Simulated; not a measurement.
Ra37+, 51 electrons, occupied as [Kr] 4d10 4f5. Method: scalar-relativistic Kohn-Sham, PBE, spin-polarised, spherical densities, finite nucleus; open shells are filled with parallel spins first (spin-orbit coupling, left out, can overturn this in heavy ions); Fermi nuclear charge, rms radius 5.7211 fm; computed with a radial shooting solver on a logarithmic mesh with Libxc functionals.

Radial electron density D(r) = 4 pi r^2 rho(r):

```
   r/bohr * D(r) (the largest magnitude, 170, reaches the edge; | marks zero)
0.0006419 |  *
0.0007237 |   *
 0.000816 |   *
  0.00092 |    *
 0.001037 |     *
  0.00117 |      *
 0.001329 |       *
 0.001499 |         *
  0.00169 |          *
 0.001905 |            *
 0.002148 |              *
 0.002422 |                *
 0.002731 |                  *
 0.003079 |                     *
 0.003472 |                        *
 0.003914 |                          *
 0.004413 |                             *
 0.004976 |                                *
 0.005656 |                                  *
 0.006377 |                                    *
  0.00719 |                                      *
 0.008106 |                                       *
  0.00914 |                                       *
  0.01031 |                                       *
  0.01162 |                                      *
   0.0131 |                                     *
  0.01477 |                                    *
  0.01665 |                                   *
  0.01878 |                                   *
  0.02117 |                                   *
  0.02387 |                                     *
  0.02713 |                                         *
  0.03059 |                                             *
  0.03449 |                                                 *
  0.03889 |                                                    *
  0.04384 |                                                      *
  0.04943 |                                                     *
  0.05574 |                                                   *
  0.06284 |                                               *
  0.07085 |                                            *
  0.07989 |                                           *
  0.09007 |                                            *
   0.1016 |                                               *
   0.1145 |                                                  *
   0.1301 |                                                  *
   0.1467 |                                              *
   0.1654 |                                       *
   0.1865 |                               *
   0.2103 |                          *
   0.2371 |                         *
   0.2674 |                          *
   0.3015 |                            *
   0.3399 |                           *
   0.3832 |                       *
   0.4321 |                *
   0.4872 |          *
   0.5537 |    *
   0.6243 | *
   0.7039 |*
   0.7936 *
   0.8948 *
    1.009 *
    1.138 *
```

D(r) has 4 maxima, at r = 0.00936, 0.0453, 0.124, 0.311 bohr, and minima at 0.0185, 0.0799, 0.233 bohr, inside which lie 1.85, 10.92, 29.88 electrons.

Run time: the calculation behind this took 0.21 s (wall time) on one thread (processor not recorded).
